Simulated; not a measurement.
Values are calculated unless marked as measured or tabulated.
The rutherfordium ion Rf2+ inside a hard spherical wall (all orbitals vanish at R), configuration held at [Rn] 5f14 7s2 and not refilled when levels cross. Code: a radial shooting solver on a logarithmic mesh with Libxc functionals. Model: scalar-relativistic Kohn-Sham, LDA (Slater exchange, VWN5 correlation), spin-polarised, spherical densities, finite nucleus; Fermi nuclear charge, rms radius 5.95 fm (estimated from 0.836 A^(1/3) + 0.57 fm). Eigenvalues in eV for spin up, with the zero of energy where the potential of the charges vanishes at infinity; a dash marks a level that is unbound or too diffuse for the functional's potential to be trusted. A positive occupied level is held by the wall or, in an anion where self-interaction has pushed it up, behind a barrier. The pressure on the wall is -dE/dV.

\begin{tabular}{lrrrrrrrrr}
R (bohr) & E (hartree) & kinetic (hartree) & e(6s) & e(6p) & e(5f) & e(7s) & e(6d, empty) & e(7p, empty) & pressure (GPa) \\ \hline
free & -38441.9810 & 48059.829 & -96.419 & -52.278 & -36.539 & -20.664 & -18.625 & -12.917 & 0 \\
20 & -38441.9810 & 48059.829 & -96.419 & -52.278 & -36.539 & -20.664 & -18.625 & -12.917 & < 0.0001 \\
12 & -38441.9810 & 48059.829 & -96.419 & -52.278 & -36.539 & -20.664 & -18.625 & -12.917 & < 0.0001 \\
10 & -38441.9810 & 48059.829 & -96.419 & -52.278 & -36.539 & -20.664 & -18.625 & -12.913 & 0.000197 \\
8 & -38441.9808 & 48059.833 & -96.407 & -52.266 & -36.527 & -20.653 & -18.614 & -12.838 & 0.0176 \\
7 & -38441.9793 & 48059.853 & -96.356 & -52.217 & -36.476 & -20.601 & -18.568 & -12.613 & 0.152 \\
6 & -38441.9704 & 48059.948 & -96.142 & -52.013 & -36.261 & -20.352 & -18.365 & -11.828 & 1.22 \\
5 & -38441.9222 & 48060.336 & -95.441 & -51.353 & -35.553 & -19.296 & -17.624 & -9.267 & 9.14 \\
3 & -38440.1849 & 48069.617 & -87.022 & -43.187 & -26.522 & 4.546 & -4.790 & 30.569 & 903 \\
2 & -38425.4452 & 48133.975 & -53.013 & -1.146 & 10.569 & 127.92 & 58.250 & 191.08 & 24800 \\
1.5 & -38373.9456 & 48329.357 & 36.173 & 117.77 & 87.218 & 415.90 & 215.97 & 528.82 & 223000 \\
\end{tabular}

Run times: 11 timed runs behind this took 0.33 to 0.42 s of wall time each (median 0.35 s), on one thread (processor not recorded).
